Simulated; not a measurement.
Isolated molecules relaxed with PBE0-D4/def2-TZVP; ΔE leaves out vibrations. CBS: MP2 limit from def2 TZ/QZ plus the TZ coupled-cluster correction, frozen cores. DFT in def2-TZVPP. B3LYP here is the variant with VWN-RPA as its local correlation; programs differ in this. For Se outer-core shells are correlated without core-valence functions, which leaves a few kJ/mol of doubt a bond. Scalar relativity is left out up to krypton. Each species was taken in one conformer, which may not be the lowest.

Reaction (redistribution): `O=C=NB(Cl)Cl` + `C[Se]P` → `C[Se]B(Cl)Cl` + `O=C=NP`

`O=C=NB(Cl)Cl`:

Cartesian coordinates in Å:
```
O 1.547 -1.435 -1.645
C 0.778 -0.788 -1.073
N -0.067 -0.106 -0.557
B -0.547 0.515 0.608
Cl 0.307 0.369 2.128
Cl -2.019 1.445 0.539
```

`C[Se]P`:

Cartesian coordinates in Å:
```
C -0.585 -1.299 -0.316
Se 0.708 0.043 -0.897
P 0.359 1.495 0.789
H -1.589 -0.880 -0.311
H -0.320 -1.677 0.669
H -0.529 -2.106 -1.046
H 1.719 1.749 1.105
H 0.236 2.673 0.007
```

`C[Se]B(Cl)Cl`:

Z-matrix (Å, degrees):
```
C
Se 1 1.948
H 1 1.087 2 109.8
H 1 1.087 2 109.8 3 -121.7
H 1 1.088 2 106.3 3 119.1
B 2 1.916 1 101.1 3 61.0
Cl 6 1.748 2 117.6 1 -180.0
Cl 6 1.748 2 122.9 1 0.0
```

`O=C=NP`:

```xyz
6

O    -1.693   -2.018   -0.642
C    -1.019   -1.115   -0.350
N    -0.407   -0.136   -0.027
P     1.170    0.487    0.110
H     1.031    1.039    1.413
H     0.919    1.744   -0.504
```

```csv
species,B3LYP energy (Eh)
`O=C=NB(Cl)Cl`,-1113.59858
`C[Se]P`,-2784.11250
`C[Se]B(Cl)Cl`,-3386.94359
`O=C=NP`,-510.74369
```

**Question.** Work out ΔE.

**Answer.** ΔE = (-3386.94359) + (-510.74369) − (-1113.59858) − (-2784.11250) = 0.02380 Eh = +62.5 kJ/mol. CCSD(T)/CBS gives +52.8 kJ/mol.

**Question.** What do rigid-rotor, harmonic-oscillator terms from PBE0-D4/def2-TZVP frequencies (298.15 K, 1 bar) make of the CCSD(T)/CBS value? (Estimate.)

**Answer.** Computed: ΔZPE = -0.3 kJ/mol, ΔH = +52.7 kJ/mol, ΔS = -7 J/(mol·K), ΔG = +54.9 kJ/mol.

Largest T1 diagnostic among the species: 0.017.

Leaving LDA and LC-ωPBE aside and taking each functional with its dispersion term where it has one, the values, not all of them listed here, spread over 6.4 kJ/mol, from ωB97X-V to B97M-V. LDA lies −3.7 kJ/mol from PBE without D4. At CCSD(T), def2-SVP lies +8.4 kJ/mol from the extrapolated value and def2-TZVPP +0.3 kJ/mol. In def2-TZVPP, CCSD(T) changes the Hartree–Fock value by −12.5 kJ/mol (the triples alone add −1.7 kJ/mol) and MP2 changes it by −15.2 kJ/mol.

Wall times of runs on species here (6 to 8 atoms): LC-wPBE/def2-TZVPP single point (4 runs), 1.6 to 3 s each; PBE0-D4/def2-TZVPP single point (4 runs), 1.9 to 3.8 s each; wB97X-V/def2-TZVPP single point (4 runs), 4.9 to 9.5 s each; B97M-V/def2-TZVPP single point (4 runs), 5.5 to 12 s each; CCSD(T)/def2-TZVPP single point (4 runs), 27 s to 2.3 min each; PBE0-D4/def2-TZVP vibrational analysis (4 runs), 57 s to 2.2 min each. They ran on 2 to 4 threads of Arm Neoverse V1 or Arm Neoverse V2. The hosts were shared, and the program was a development build.
